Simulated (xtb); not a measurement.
xtb input:

```bash
xtb mol.xyz --gfn 2 --sp --chrg 0 --uhf 0
```
mol.xyz:
```
3

Sn     0.00310420    -0.00192177     0.34435198
F      0.69626342     1.27270737    -0.95581460
F     -0.71350896    -1.26203088    -0.95725199
```

Task: Predict the final energy.

Result: -11.69428 Eh (GFN2-xTB).
